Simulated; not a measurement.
Reactions of `O[SiH2]N[SiH2][SiH3]`.

Program: an electronic-structure code. Geometries: PBE0-D4/def2-TZVP. ΔE: electronic, gas phase. CBS: MP2 limit from def2 TZ/QZ plus the TZ coupled-cluster correction, frozen cores. This one scheme is used for every species. Double bonds are as drawn, so ΔE can hold a change between cis and trans. DFT in def2-TZVPP. B3LYP here is the variant with VWN-RPA as its local correlation; programs differ in this. For Ge outer-core shells are correlated without core-valence functions, which leaves a few kJ/mol of doubt a bond. Scalar relativity is left out up to krypton. One conformer a species, not always the lowest.

```
                                                                                                   reaction  PBE0-D4 (eV)  B3LYP-D4 (eV)  PBE-D4 (eV)  CCSD(T)/CBS(def2) (eV)
`O[SiH2]N[SiH2][SiH3]` + `[CH3][Ge]([F])([F])[AlH2]` → `O[SiH2]N[SiH2][AlH2]` + `[CH3][Ge]([F])([F])[SiH3]`          0.16           0.17         0.16                    0.16
                                    `O[SiH2]N[SiH2][SiH3]` + `N/C=C\S` → `[SiH3]/C=C\S` + `N[SiH2]N[SiH2]O`         -0.82          -0.96        -0.77                   -1.08
                                  `O[SiH2]N[SiH2][SiH3]` + `N[SiH2]S` → `N[SiH2]S[SiH3]` + `O[SiH2]N[SiH3]`         -0.58          -0.63        -0.54                   -0.67
                        `O[SiH2]N[SiH2][SiH3]` + `C[O][GeH2][OH]` → `CO[SiH2]N[SiH2]O` + `[OH][GeH2][SiH3]`         -0.81          -0.88        -0.78                   -0.85
                                        `O[SiH2]N[SiH2][SiH3]` + `CBOCO` → `OCOB[SiH3]` + `C[SiH2]N[SiH2]O`          0.36           0.32         0.35                    0.29
                    `O[SiH2]N[SiH2][SiH3]` + `O[CH](Cl)[GeH3]` → `O[SiH2]N[SiH2]Cl` + `O[CH]([SiH3])[GeH3]`         -1.36          -1.43        -1.27                   -1.51
                                                      `O[SiH2]N[SiH2][SiH3]` + H₂ → `O[SiH2]N[SiH3]` + SiH₄         -0.12          -0.22        -0.05                   -0.22
                                               `O[SiH2]N[SiH2][SiH3]` + HCl → `[SiH3][SiH2]N[SiH2]Cl` + H₂O         -0.08          -0.02        -0.08                   -0.05
              `O[SiH2]N[SiH2][SiH3]` + `OC([SiH3])[SiH2]Cl` → `O[SiH2]C(O)[SiH3]` + `[SiH3][SiH2]N[SiH2]Cl`          0.08           0.06         0.08                    0.07
                                                            `O[SiH2]N[SiH2][SiH3]` → `[SiH3]N[SiH2]O[SiH3]`         -0.91          -1.11        -0.81                   -1.10
```

Largest T1 diagnostic: 0.014, for `OCOB[SiH3]`.

Wall-clock times of runs on species here (2 to 15 atoms): PBE-D4/def2-TZVPP single point (27 runs), 0.1 to 6 s each on 2 to 4 threads, plus one NVIDIA H100 GPU for 4 of the runs; B3LYP-D4/def2-TZVPP single point (27 runs), 0.1 to 12 s each on 2 to 4 threads, plus one NVIDIA H100 GPU for 4 of the runs; PBE0-D4/def2-TZVP relaxation (27 runs), 0.15 s to 4 min each on 2 to 4 threads, plus one NVIDIA H100 GPU for 5 of the runs; PBE0-D4/def2-TZVP vibrational analysis (15 runs), 0.15 s to 6.3 min each on 2 to 4 threads. They ran on various AMD EPYC, Arm Neoverse and Intel Xeon processors (where recorded). Some hosts and some GPUs were shared, so the times are rough. The program was a development build.
